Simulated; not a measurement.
A set of 12 reactions (group exchange), with CCSD(T)/CBS values in kJ/mol:

| reaction | ΔE |
| --- | --- |
| `[CH3][GeH]([CH3])[SH]` + SiH₄ → `[CH3][GeH]([SiH3])[SH]` + CH₄ | -28.6 |
| `[CH3][SnH]([F])[I]` + `C=C(N)[SiH3]` → `[CH3][SnH]([F])[SiH3]` + `C=C(N)I` | 133.9 |
| `CB(F)CO` + SiH₄ → `CB(F)[SiH3]` + CH₃OH | 27.6 |
| `NC[SiH](O)F` + `O[Si@@H](F)[C@@H]1CO1` → `O[Si@H](F)[Si@@H](O)F` + `NCC1CO1` | 46.0 |
| `O[SiH](F)CF` + CH₄ → `C[SiH](O)CF` + H–F | 152.8 |
| `F[SiH](Cl)N[SiH3]` + `C=C(Br)CF` → `FC[SiH](F)Cl` + `C=C(Br)N[SiH3]` | 121.0 |
| `CNC(=O)[SiH3]` + `[GaH3]` → `O=[C]([SiH3])[GaH2]` + CH₃NH₂ | 75.7 |
| `[OH][GeH]([Cl])[GeH3]` + `CCl` → `[OH][GeH]([Cl])[CH2]Cl` + GeH₄ | 41.6 |
| `C[NH][AlH][SiH3]` + `[Cl][GaH][Cl]` → `[SiH3][Ga]([Cl])[Cl]` + `C[NH][AlH2]` | -21.5 |
| `F[SiH](Br)Br` + CH₃NH₂ → `NC[SiH](F)Br` + HBr | 95.5 |
| `SB[CH2][GaH2]` + CH₄ → `CB[CH2][GaH2]` + H₂S | 98.9 |
| `O[SiH](F)CF` + `[AlH3]` → `FC[SiH](F)[AlH2]` + H₂O | 124.1 |

Program: an electronic-structure code. Geometries: PBE0-D4/def2-TZVP. ΔE: electronic, gas phase. CCSD(T)/CBS adds triple-zeta CCSD(T) − MP2 to the extrapolated MP2 energy (def2 sets, frozen cores). This one scheme is used for every species. Functionals use def2-TZVPP. B3LYP here is the variant with VWN-RPA as its local correlation; programs differ in this. def2 core potentials past Kr. For Br, Ga, Ge, I, Sn outer-core shells are correlated without core-valence functions, which leaves a few kJ/mol of doubt a bond. Scalar relativity is left out up to krypton. Each species was taken in one conformer, which may not be the lowest. Close contacts that the SMILES don't draw, and that count in the energies: Ga···S 2.64 Å in `SB[CH2][GaH2]`.

(1) Give the mean, mean absolute and largest difference (level minus CCSD(T)/CBS, kJ/mol) for: PBE-D4, PBE0-D4, ωB97M-V, B2PLYP, r2SCAN, PBE0, B3LYP, MP2/def2-TZVPP, SCS-MP2/def2-TZVPP, CCSD/def2-TZVPP, CCSD(T)/def2-TZVPP, HF/def2-QZVPP, SCS-MP2/def2-QZVPP, CCSD/CBS(def2). (Best estimate.)

The largest T1 diagnostic in the set is 0.018, for `O=[C]([SiH3])[GaH2]` (customary mark 0.02).

CCSD(T)/CBS is a level of theory with its own doubt, and the functionals carry their triple-zeta basis error, so these figures describe this set and don't rank the functionals.

Answers

(1) Computed: 
```
             level  mean  mean absolute  largest
            PBE-D4  -6.2           11.3    -22.3
           PBE0-D4  -2.7            7.8     16.3
           ωB97M-V   2.1            4.6     11.9
            B2PLYP   1.3            4.3     10.5
            r2SCAN   1.4            5.1     15.0
              PBE0  -2.2            7.0     15.2
             B3LYP  -0.7            6.2     13.0
    MP2/def2-TZVPP   3.0            4.9     11.4
SCS-MP2/def2-TZVPP   2.4            4.6     13.3
   CCSD/def2-TZVPP   0.5            3.8     -9.2
CCSD(T)/def2-TZVPP  -0.1            2.8     -8.0
     HF/def2-QZVPP   7.2           15.1    -37.5
SCS-MP2/def2-QZVPP   2.6            4.0     11.6
    CCSD/CBS(def2)   0.6            2.2     -8.2
```

Wall times of runs on species here (2 to 12 atoms): PBE-D4/def2-TZVPP single point (43 runs), 0.2 to 3.6 s each on 2 to 4 threads; B97M-V/def2-TZVPP single point (35 runs), 0.45 to 12 s each on 2 to 4 threads; wB97M-V/def2-TZVPP single point (43 runs), 0.55 to 18 s each on 2 to 4 threads; MP2/def2-QZVPP single point (31 runs), 4.9 to 56 s each on 2 to 4 threads; PBE0-D4/def2-TZVP relaxation (43 runs), 0.6 to 97 s each on 2 to 4 threads, plus one NVIDIA H100 GPU for one of the runs; CCSD(T)/def2-TZVPP single point (43 runs), 0.25 s to 5.9 min each on 2 to 4 threads, plus one NVIDIA H100 GPU for one of the runs. They ran on various AMD EPYC, Arm Neoverse and Intel Xeon processors (where recorded). Some hosts and some GPUs were shared, and the program was a development build.
